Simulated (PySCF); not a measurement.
Mean harmonic wavenumber (cm⁻¹) of eight silicon and germanium compounds: PBE-D3(BJ) beside ωB97X-D3(BJ), computed with PySCF for isolated molecules in the bases named; differences from unrounded values. The eight are the first of their class met in an unordered collection, after screening for sound electronic states; none was chosen by its value. Each level has its own optimised geometry.

```tsv
molecule	basis	ωB97X-D3(BJ)	PBE-D3(BJ)	difference
dihydroxy(hydroxysilyl)silane (H6O3Si2), SMILES [SiH](O)([SiH2]O)O	def2-SVP	1144	1092	-52
CH₅F₂NSi, SMILES FC(F)[SiH2]N	def2-SVP	1208	1157	-51
SiFCl₂Br, SMILES F[Si](Cl)(Cl)Br	def2-SVP	405	382	-23
C₃H₇ClSi, SMILES Cl/C=C/[SiH2]C	def2-SVP	1290	1236	-53
CH6O3Si2, SMILES O=C([SiH2]O)[SiH2]O	def2-SVP	1074	1021	-53
CH8N2OSi, SMILES CN[Si@@H](N)O	def2-SVP	1395	1343	-52
C3H5NSi2, SMILES C1([SiH2][SiH2]N=1)C#C	def2-SVP	1057	994	-63
bis(fluoromethyl)-hydroxysilane (C₂H₆F₂OSi), SMILES O[SiH](CF)CF	def2-SVP	1218	1166	-52
```

PBE-D3(BJ) lies below ωB97X-D3(BJ) in 8 and above it in 0 of the eight; the mean signed difference is -50 and the largest -63 cm⁻¹.
